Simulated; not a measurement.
The gradient vanishes at this geometry of H4O3Si3.

```xyz
10

Si     1.7080    -0.3363     0.1331
O     -1.4387    -0.7477     1.3767
O     -1.2764    -1.0125    -1.3670
Si     0.4990     1.7063    -0.1354
Si    -0.6616    -0.3415    -0.0060
O      0.6099     3.2193    -0.2753
H      2.4960    -0.9072    -0.9963
H      2.3525    -0.6721     1.4349
H     -2.2447    -0.2890     1.6228
H     -2.0440    -0.6194    -1.7875
```
Charge 0, spin multiplicity 1.

Q: Is this stationary point a minimum or a saddle point for PBE0/def2-TZVP, restricted? Give the evidence from the Hessian.

A: Saddle of order 2, 147i, 60i cm⁻¹. Vibrational wavenumbers (cm⁻¹): 147i, 60i, 64, 124, 162, 211, 247, 262, 272, 320, 433, 456 (the lowest ones). The lowest imaginary mode moves mainly H9, H10, H8, H7. Stepping along it and relaxing lowers the energy by 5.20 kcal/mol: the bonds are kept (that point against this one: Si–Si 2.31/2.33/2.40 against 2.36/2.37/2.39 Å; H–Si 1.50/1.54 against 1.49 Å; sorted bond angles differing by up to 46°; H–O–Si–O torsions 26/173° against 81/82°), and the point group is then C1 (minimum). Another start of this set ends 81.6 kcal/mol lower than the final point (bonds 1 H–O, 3 H–Si, 5 O–Si, 1 Si–Si; C1).
